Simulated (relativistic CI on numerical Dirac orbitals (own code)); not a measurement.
**Calculated levels, Pa⁴¹⁺**

Calculated at this level of theory: Dirac-Coulomb-Breit CI, KLI orbitals optimised for each configuration, model QED (radiative potential, 1s self-energy scaled to tabulated hydrogen-like ionisation energies), unscaled Slater integrals (own radial code, finite nucleus).

Configuration list (outside the closed core [Ar] 3d10): 4s2.4p6.4d10.4f4, 4s2.4p6.4d9.4f5, 4s2.4p6.4d10.4f3.5s, 4s2.4p5.4d10.4f5, 4s2.4p6.4d10.4f3.5p, 4s2.4p6.4d10.4f2.5s2, 4s.4p6.4d10.4f5, 4s2.4p6.4d10.4f2.5s.5p, 4s2.4p6.4d10.4f3.5d, 4s2.4p6.4d9.4f4.5s, 4s2.4p6.4d10.4f2.5p2, 4s2.4p6.4d10.4f2.5s.5d, 4s2.4p6.4d9.4f3.5s2, 4s2.4p6.4d10.4f3.5f, 4s2.4p6.4d10.4f2.5p.5d, 4s2.4p6.4d10.4f3.5g, 4p6.4d10.4f6, 4s2.4p6.4d10.4f3.6s, 4s2.4p6.4d10.4f3.6p, 4s2.4p6.4d10.4f3.6d. Levels of other configurations are missing.

The lowest level is 4s2.4p6.4d10.4f4 5I_4, with 51 % of that term; Hund's rules for 4s2.4p6.4d10.4f4 give 5I with J = 4, in agreement.

```tsv
No.	Configuration	Term	J	E (cm⁻¹)	%	Landé g	jj configuration (%)
1	4s2.4p6.4d10.4f4	5I	4	0.0	51	0.730	4f5/2^4 (88)
2	4s2.4p6.4d10.4f4	3F	2	48619.9	34	0.871	4f5/2^4 (96)
3	4s2.4p6.4d10.4f4	5I	5	77871.8	76	0.929	4f5/2^3 4f7/2 (92)
4	4s2.4p6.4d10.4f4	5I	4	109242.3	29	0.969	4f5/2^3 4f7/2 (85)
5	4s2.4p6.4d10.4f4	5I	6	113033.5	47	0.987	4f5/2^3 4f7/2 (80)
6	4s2.4p6.4d10.4f4	5F	1	116683.8	64	0.219	4f5/2^3 4f7/2 (97)
7	4s2.4p6.4d10.4f4	3K	7	124477.6	37	1.004	4f5/2^3 4f7/2 (89)
8	4s2.4p6.4d10.4f4	3G	3	129392.7	41	0.989	4f5/2^3 4f7/2 (97)
9	4s2.4p6.4d10.4f4	3M	8	131713.1	27	1.018	4f5/2^3 4f7/2 (93)
10	4s2.4p6.4d10.4f4	5G	2	132766.4	44	0.740	4f5/2^3 4f7/2 (96)
11	4s2.4p6.4d10.4f4	5G	3	138284.3	43	1.039	4f5/2^3 4f7/2 (97)
12	4s2.4p6.4d10.4f4	3P	0	140885.5	54		4f5/2^4 (92)
13	4s2.4p6.4d10.4f4	3P	2	144666.4	30	1.390	4f5/2^3 4f7/2 (89)
14	4s2.4p6.4d10.4f4	3G	5	161979.0	27	1.084	4f5/2^3 4f7/2 (86)
15	4s2.4p6.4d10.4f4	5I	6	185750.4	45	0.974	4f5/2^2 4f7/2^2 (85)
16	4s2.4p6.4d10.4f4	5F	4	185926.5	33	1.171	4f5/2^3 4f7/2 (70)
17	4s2.4p6.4d10.4f4	5I	7	202178.7	53	1.042	4f5/2^2 4f7/2^2 (81)
18	4s2.4p6.4d10.4f4	5D	1	209921.4	69	1.492	4f5/2^3 4f7/2 (94)
19	4s2.4p6.4d10.4f4	3M	8	213261.6	40	1.068	4f5/2^2 4f7/2^2 (85)
20	4s2.4p6.4d10.4f4	5G	4	215052.5	27	1.120	4f5/2^3 4f7/2 (69)
21	4s2.4p6.4d10.4f4	3H	4	222477.5	31	1.002	4f5/2^2 4f7/2^2 (89)
22	4s2.4p6.4d10.4f4	5F	2	226554.0	38	1.155	4f5/2^2 4f7/2^2 (84)
23	4s2.4p6.4d10.4f4	5G	5	226827.5	34	1.134	4f5/2^2 4f7/2^2 (63)
24	4s2.4p6.4d10.4f4	3H	6	228248.1	35	1.106	4f5/2^3 4f7/2 (77)
25	4s2.4p6.4d10.4f4	3G	3	229798.2	41	0.956	4f5/2^2 4f7/2^2 (93)
26	4s2.4p6.4d10.4f4	5F	5	231242.1	34	1.115	4f5/2^2 4f7/2^2 (66)
27	4s2.4p6.4d10.4f4	3F	2	232215.6	27	1.161	4f5/2^2 4f7/2^2 (80)
28	4s2.4p6.4d10.4f4	5D	3	237543.1	31	1.209	4f5/2^2 4f7/2^2 (56)
29	4s2.4p6.4d10.4f4	3P	1	238769.5	63	1.021	4f5/2^2 4f7/2^2 (96)
30	4s2.4p6.4d10.4f4	3M	9	245159.2	70	1.035	4f5/2^2 4f7/2^2 (99)
```

Energies count from the lowest computed level. Filled j subshells are mostly left out of the jj labels.

The mean weight of the leading LS term, summed over parents, in these 30 levels is 42 %, and that of the leading jj configuration (from the same eigenvectors) 86 %, so jj coupling describes them better and the LS labels are nominal.

At this charge energies of transitions that change n are usually good to better than 1 %, and those within a shell (Δn = 0) to a few per cent.

LS names give the leading component of a level, which can be under half, so a name can repeat, a term be missing and a line seem to break the LS rules.

Cost: the calculation behind this took 12 s of wall time on one thread (processor not recorded).
